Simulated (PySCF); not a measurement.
C$_{3}$H$_{7}$O$_{2}$, charge -1, singlet, at a GFN2-xTB geometry (a state made from the parent by changing its charge) (in this run its highest filled SCF level lies above zero, so its values depend strongly on the basis, on diffuse functions most of all). Base run: PySCF with CAMB3LYP/6-31G.

PySCF was given this input:
```python
from pyscf import gto, scf, dft

mol = gto.M(
    atom='''
C     1.16148178    1.07440931   -0.01354193
C     0.58090193   -0.37898641    0.11992827
O     0.95245009   -1.03689518    1.18436146
C    -0.99023775   -0.23630440    0.04919814
O    -1.46724584    0.33697079   -1.17264370
H     0.90045085    1.65004019    0.87414380
H     2.24706218    1.02474447   -0.08483372
H     0.76101945    1.56673367   -0.89947361
H     0.85550716   -0.89054420   -0.87139428
H    -1.31548879    0.37882895    0.90120237
H    -1.41362368   -1.24223813    0.17707521
H    -2.42943692    0.35711934   -1.12396889
''',
    basis='6-31g',
    charge=-1,
    verbose=4,
)

mf = dft.RKS(mol)
mf.xc = 'camb3lyp'
mf.kernel()
```

Variants of this job, named by their change:

| change | ΔE vs base (mEh) | fitting functions |
|---|---|---|
| base | 0.000 | - |
| auxbasis = cc-pvtz-jkfit | -0.065 | 605 |
| auxbasis = cc-pvtz-ri | -0.284 | 615 |
| auxbasis = def2-universal-jfit | 0.200 | 322 |
| auxbasis = def2-svp-ri | -14.380 | 338 |
| auxbasis = even-tempered beta=2.0 | -4.392 | 430 |
| auxbasis = def2-universal-jkfit | -0.064 | 505 |
| auxbasis = def2-tzvp-ri | -0.238 | 485 |
| auxbasis = even-tempered beta=1.6 | -3.805 | 634 |
| auxbasis = default (with mf = mf.density_fit()) | -0.138 | 511 |

A fitting set is made for a task (jfit for Coulomb, jkfit for Coulomb and exchange, ri for correlation) and for a family of orbital bases.
